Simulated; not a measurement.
Ni(CO)4 (NiC₄O₄). Total charge 0; singlet. Geometry relaxed at PBE-D4/def2-SVP.

Cartesian coordinates in Å:
```
Ni -0.002 0.000 -0.002
C -0.608 0.596 -1.607
O -0.987 0.979 -2.627
C -1.402 -0.567 1.005
O -2.289 -0.931 1.647
C 0.854 1.349 0.859
O 1.399 2.204 1.410
C 1.151 -1.378 -0.262
O 1.884 -2.253 -0.425
```

The restricted singlet is unstable towards broken spin symmetry in Hartree–Fock (as tested in another run); at PBE-D4/def2-SVP this wasn't settled.

(1) Estimate the harmonic wavenumbers at RKS PBE-D4/def2-SVP (unscaled). Is this a minimum?

## Answers

(1) 64, 64, 77, 77, 77, 283, 283, 283, 411, 470, 471, 471, 477, 477, 478, 488, 488, 2072, 2072, 2072, 2142 cm⁻¹. Yes, no mode is imaginary beyond noise. Zero-point energy 82.5 kJ/mol. Hardware: 4 threads of AMD EPYC 9R45 on a shared host. Wall time 25 s.
